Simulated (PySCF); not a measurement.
Structure problem from calculated spectra and properties.

Formula: C8H9OP.

* 1H NMR: chemical shifts (computed TMS as zero) by class: 11.17 (1 H), 8.97 (2 H), 3.05 (6 H) ppm [GIAO PBE0/pcSseg-1]
* 13C NMR: chemical shifts (computed TMS as zero) by class: 198.5 (1 C), 165.7 (2 C), 152.9 (2 C), 131.6 (1 C), 29.6 (2 C) ppm [GIAO PBE0/pcSseg-1]
* Rotational structure: rotational constants A, B, C: 1.679, 1.048, 0.651 GHz [GFN2-xTB]
* Dipole: 1.91 D [PBE0/pcSseg-1]
* NMR, other nuclei: isotropic shieldings of nuclei other than C and H, by class: -381 (1 O), 46 (1 P) ppm [GIAO PBE0/pcSseg-1]

Electronic properties: PySCF, gas phase, density fitting. Levels stand in brackets. One conformer (not necessarily the lowest) at the GFN2-xTB geometry, without solvent, vibrations or thermal averaging. Each NMR value is the plain mean over a class of atoms that symmetry, rotation or inversion makes alike.

Problem. Propose a structure and show how it fits.

Solution. Numbering: `[CH3:1][c:2]1[cH:3][p:4][cH:5][c:6]([CH3:7])[c:8]1[CH:9]=[O:10]`. 8 carbons fall into 5 classes; from least to most shielded: aldehyde carbon [C9] (198.5 ppm), aromatic CH carbon [C3/C5] (165.7 ppm, 2 C, up to 2.7 ppm apart in this geometry), substituted aromatic carbon [C2/C6] (152.9 ppm, 2 C), substituted aromatic carbon [C8] (131.6 ppm), benzylic-type carbon [C1/C7] (29.6 ppm, 2 C, up to 4.3 ppm apart in this geometry). Hydrogen classes from least to most shielded: 1 H on an aldehyde carbon, C9 (11.17 ppm), 2 H on 2 aromatic CH carbons, C3/C5 (8.97 ppm), 6 H on 2 benzylic-type carbons, C1/C7 (3.05 ppm, a mean of values up to 1.2 ppm apart in this geometry). The other shieldings belong to: -381 ppm, aldehyde oxygen [O10]; 46 ppm, phosphorus bonded to 2 C [P4]. By its constants the optimised geometry is an asymmetric top. Structure: `Cc1cpcc(C)c1C=O`. Computed isomers that give other values at the same levels: `CC(=O)c1ccpcc1C` (13C chemical shifts (computed TMS as zero) by class: 208.3 (1 C), 167.5 (1 C), 161.8 (1 C), 149.7 (1 C), 141.6 (1 C), 138.8 (1 C), 32.5 (1 C), 29.5 (1 C) ppm); `O=[P@@H]1C[C@@H]1c1ccccc1` (13C chemical shifts (computed TMS as zero) by class: 142.2 (1 C), 134.0 (2 C), 133.0 (2 C), 131.8 (1 C), 28.6 (1 C), 18.6 (1 C) ppm); `C#Cc1pc(C)oc1CC` (13C chemical shifts (computed TMS as zero) by class: 203.0 (1 C), 178.3 (1 C), 123.0 (1 C), 94.5 (1 C), 81.7 (1 C), 27.8 (1 C), 21.3 (1 C), 16.2 (1 C) ppm). The assignments are read from this structure; whether some other isomer fits the data as well wasn't checked.

The values belong to the conformer `[CH3:1][c:2]1[cH:3][p:4][cH:5][c:6]([CH3:7])[c:8]1[CH:9]=[O:10]`: C6–C8–C9–O10 3°.

Time and hardware: 4 timed runs behind this (PBE0/pcSseg-1 NMR shielding; inputs of 19 atoms) took 34 to 73 s of wall time each, on one thread of various Arm Neoverse and Intel Xeon processors. The hosts were shared with other jobs, which can slow a run.
